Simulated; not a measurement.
N V, 3 electrons, occupied as [He] 2s1 (the NIST ground configuration). All-electron calculation, scalar-relativistic Kohn-Sham, B86b exchange with PBE correlation, spin-polarised, spherical densities, finite nucleus; open shells are filled with parallel spins first; Fermi nuclear charge, rms radius 2.5582 fm. Program: a radial shooting solver on a logarithmic mesh with Libxc functionals.

Local quantities along the radius. ELF = 1/(1 + alpha^2) is the electron localisation function; alpha = (tau - tau_W)/tau_unif compares the Pauli kinetic energy density with that of the uniform gas (summed over spins); s = |grad rho|/(2 (3 pi^2)^(1/3) rho^(4/3)) is the reduced gradient; -r V(r) is the screened charge that the Kohn-Sham potential of spin up presents (atomic units); 4 pi r^2 rho is in e/bohr. tau is taken from the large components.

r (bohr)    ELF       alpha       s  -r V(r)  4 pi r^2 rho
0.01116   1.000   2.818e-06  0.4102    6.934        0.2792
0.01385   1.000   4.468e-06  0.4140    6.909        0.4138
0.01733   1.000   7.311e-06  0.4195    6.877        0.6165
0.02151   1.000  0.00001194  0.4267    6.838        0.8950
0.02691   1.000  0.00002027  0.4365    6.788         1.298
0.0334    1.000  0.00003452  0.4488    6.728         1.825
0.04146   1.000  0.00006041  0.4648    6.654         2.510
0.05186   1.000   0.0001118  0.4865    6.559         3.395
0.06437   1.000   0.0002110  0.5139    6.450         4.391
0.08053   1.000   0.0004301  0.5517    6.316         5.489
0.09995   1.000   0.0009114  0.6007    6.168         6.461
0.125     1.000    0.002158  0.6706    5.997         7.154
0.1552    1.000    0.005474  0.7655    5.819         7.288
0.1926    1.000     0.01570  0.9018    5.633         6.740
0.241     0.997     0.05493   1.111    5.436         5.483
0.2991    0.954      0.2184   1.407    5.253         3.892
0.3741    0.487       1.026   1.791    5.089         2.337
0.4643    0.081       3.363   1.885    4.955         1.347
0.5809    0.106       2.903   1.082    4.710        0.9808
0.721     0.704      0.6481  0.6021    4.831         1.037
0.8948    0.989      0.1039  0.8277    4.793         1.098
1.119     1.000     0.01538   1.345    4.658        0.9047
1.389     1.000    0.002355   2.154    4.525        0.5406
1.738     1.000   0.0002977   3.755    4.444        0.2128
2.157     1.000  0.00003317   7.256    4.373       0.05475
2.699     1.000   2.557e-06   17.13    4.256      0.007471
3.35      1.000   1.492e-07   48.66    4.144     0.0005494

On this mesh the ELF has minima near r = 0.52 bohr, which separate the shells.

Run time: the calculation behind this took 0.11 s on one thread of Arm Neoverse N1. The host was shared with other jobs, which can slow a run.
